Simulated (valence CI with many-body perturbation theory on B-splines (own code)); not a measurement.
Energy levels of Rg IX

Level of theory: valence CI with perturbative core correlation (CI+MBPT): three valence electrons over a frozen Dirac-Fock core [Rn] 5f14, a basis of 7 s, 7 p, 8 d, 6 f, 4 g, 1 h functions for each j, with the one-electron correlation potential Σ1 (screened to all orders), the two-electron term Σ2, the three-electron term Σ3, Breit, model QED; selected single and double excitations, second order for the rest, scaled by the run's own slope (own B-spline code, finite nucleus).

No measured spectrum was set against this ion. As an estimate, terms of the open shell hold to 2 to 4 % of their energy, and close levels can change places; different configurations can be misplaced against each other by 1,000 to 8,000 cm⁻¹. Only levels of the ground parity were solved; by the run's estimate the other parity begins above the list, which can be wrong where configurations are misplaced. The start configuration was taken from a lighter ion of the sequence.

Levels 1 to 32 of 32, with energies above the lowest level, (6d3/2^3) J=3/2. "Leading %" is the weight of the configuration and term that name the level; weights of strongly mixed levels are sums over their largest components and can fall short, so below about 35 % the name and the second component can differ from the true leading terms, or belong to a minority configuration. In the jj column 3d3/2^4 stands for four electrons in 3d with j = 3/2. Lifetimes count E1, E2, E3, M1 and M2 decay at the calculated energies, and are blank where another channel may lead or the interval is too uncertain; long ones can be off by a factor of two.

```
No.  Configuration  Term     J  E (cm⁻¹)  Leading %             Leading jj  Lifetime      g
  1            6d3    4F   3/2       0.0         54         6d3/2^3 (94 %)            0.664
  2            6d3    4F   5/2     26913         86   6d3/2^2 6d5/2 (97 %)   1.89 ms  1.052
  3            6d3    4P   3/2     32559         38   6d3/2^2 6d5/2 (96 %)   2.26 ms  1.219
  4            6d3    4F   7/2     35806         44   6d3/2^2 6d5/2 (91 %)   76.2 ms  1.075
  5            6d3    4P   1/2     36722         57   6d3/2^2 6d5/2 (98 %)   5.88 ms  1.815
  6            6d3    2G   9/2     37299         42   6d3/2^2 6d5/2 (97 %)            1.066
  7            6d3    4P   5/2     55415         53   6d3/2^2 6d5/2 (81 %)   6.59 ms  1.353
  8            6d3    4F   7/2     62848         54   6d3/2 6d5/2^2 (94 %)    886 μs  1.086
  9            6d3    4F   9/2     66638         53   6d3/2 6d5/2^2 (94 %)   1.56 ms  1.141
 10            6d3    4P   3/2     70269         43   6d3/2 6d5/2^2 (97 %)    680 μs  1.159
 11            6d3    2P   1/2     71015         55   6d3/2 6d5/2^2 (97 %)   1.16 ms  1.521
 12            6d3    2H  11/2     75917        100  6d3/2 6d5/2^2 (100 %)   3.43 ms  1.090
 13            6d3    2D   5/2     76385         46   6d3/2 6d5/2^2 (81 %)   1.46 ms  1.194
 14            6d3    2D   5/2     80411         45   6d3/2 6d5/2^2 (91 %)   2.13 ms  1.121
 15            6d3    2F   7/2     83046         83   6d3/2 6d5/2^2 (95 %)   2.55 ms  1.107
 16            6d3    2D   3/2     96425         52   6d3/2 6d5/2^2 (68 %)    936 μs  1.041
 17            6d3    2G   9/2    101570         53         6d5/2^3 (95 %)    689 μs  1.146
 18         6d2 7s    4F   3/2    111650         78      6d3/2^2 7s (89 %)    373 μs  0.508
 19            6d3    2D   3/2    114830         67         6d5/2^3 (65 %)    680 μs  0.946
 20         6d2 7s    4F   5/2    118050         55      6d3/2^2 7s (88 %)    217 μs  1.043
 21            6d3    2D   5/2    123250         63         6d5/2^3 (87 %)    451 μs  1.164
 22         6d2 7s    4P   1/2    134250         72      6d3/2^2 7s (88 %)    151 μs  2.368
 23         6d2 7s    4F   7/2    144880         91  6d3/2 6d5/2 7s (97 %)    190 μs  1.226
 24         6d2 7s    4F   5/2    150270         40  6d3/2 6d5/2 7s (92 %)    164 μs  1.146
 25         6d2 7s    4P   3/2    154800         86  6d3/2 6d5/2 7s (99 %)    157 μs  1.592
 26         6d2 7s    4F   9/2    157590         54  6d3/2 6d5/2 7s (86 %)    175 μs  1.230
 27         6d2 7s    2F   5/2    159150         50  6d3/2 6d5/2 7s (96 %)    121 μs  1.168
 28         6d2 7s    2D   3/2    164950         43  6d3/2 6d5/2 7s (87 %)    131 μs  1.035
 29         6d2 7s    2G   7/2    165400         70  6d3/2 6d5/2 7s (98 %)    146 μs  0.962
 30         6d2 7s    2P   1/2    171240         76  6d3/2 6d5/2 7s (90 %)    113 μs  1.056
 31         6d2 7s    2G   9/2    185930         53      6d5/2^2 7s (87 %)    132 μs  1.214
 32         6d2 7s    2D   5/2    193020         52      6d5/2^2 7s (97 %)    116 μs  1.330
```

The ionisation energy to 6d2 3F_2 of the next ion comes out as 116.8 eV. All 32 levels together are meant to be complete up to 193370 cm⁻¹.

Run time: the run behind this took 98 s (wall time) on one thread of Arm Neoverse V1. The host was shared with other jobs, which can slow a run.
